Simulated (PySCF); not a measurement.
Molecule: SMILES N#C[SiH2]C#N, C2H2N2Si.

Geometry:
| atom | x (Å) | y (Å) | z (Å) |
| --- | --- | --- | --- |
| N1 | -2.426 | -1.192 | -0.016 |
| C2 | -1.485 | -0.515 | -0.012 |
| Si3 | 0.000 | 0.589 | 0.002 |
| C4 | 1.490 | -0.507 | -0.024 |
| N5 | 2.434 | -1.180 | -0.037 |
| H6 | 0.002 | 1.384 | 1.253 |
| H7 | -0.007 | 1.430 | -1.219 |

Spin–spin couplings on one PBE0-D3(BJ)/def2-SVP geometry, PySCF 2.14.0 with density-fitted response routines, gas phase, non-relativistic, equivalent pairs averaged; isotopes ²⁹Si, ¹H, ¹³C, ¹⁵N; basis pcJ-1.

How do the couplings (Hz) change with the functional? Times are CPU seconds on shared hosts with different chips, so compare them loosely.

Results:


```tsv
functional	functions	¹J(Si3,H6)	¹J(C2,Si3)	¹J(N1,C2)	²J(C2,H6)	²J(H6,H7)	²J(N1,Si3)	²J(C2,C4)	core-s
LDA	159	-227.0	-63.5	-3.7	6.1	4.2	-3.8	3.3	12
PBE	159	-251.5	-72.0	-6.5	6.2	4.4	-3.8	3.5	22
KT2	159	-288.1	-66.3	-0.8	6.2	5.8	-4.7	2.0	23
B3LYP	159	-282.1	-88.4	-14.4	8.5	8.6	-2.5	4.5	10
PBE0	159	-263.3	-86.4	-13.3	5.7	4.2	-2.3	3.0	29
B97-2	159	-271.9	-98.9	-13.1	5.3	5.0	-2.5	2.3	29
BHandHLYP	159	-300.3	-105.7	-26.2	8.1	9.3	-1.7	3.7	32
CAM-B3LYP	159	-279.5	-90.3	-16.4	8.7	9.3	-1.2	4.7	40
``` Left out for a near triplet instability: HF/pcJ-1.

Hardware used for the timed runs behind this: one thread of Arm Neoverse N1 (where recorded). Some machines were shared with other jobs.
